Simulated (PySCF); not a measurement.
# How methods differ on the ionisation energy of Cf²⁺

Cf²⁺ [Rn] 5f10 (high-spin determinant) → Cf³⁺ [Rn] 5f9 (high-spin determinant), as a difference of total energies. All numbers are calculated (PySCF 2.14, scalar relativity by spin-free X2C-1e, in cc-pVDZ-X2C). Correlated levels: valence: [Xe] 4f14 5d10 frozen. The calculations carry no spin-orbit coupling.

```tsv
method	ionisation energy (eV)
UHF	20.198
MP2 (valence)	23.141
SCS-MP2 (valence)	22.991
CCSD (valence)	22.454
CCSD(T) (valence)	22.629
```

Question: How much does correlation contribute at CCSD(T) (valence)?

Answer: 22.629 − (20.198) = 2.431 eV, measured against UHF.

A first-order spin-orbit estimate (lowest level to lowest level, LS coupling) adds 0.151 eV.

Errors of the correlated levels include the incompleteness of this basis and the frozen core.

One determinant can mix LS terms or lose the atom's symmetry, so its energy needn't be that of a pure term.

For comparison: 22.4 ± 0.4 eV (semi-empirical (NIST evaluation); NIST Atomic Spectra Database, ionization energies).
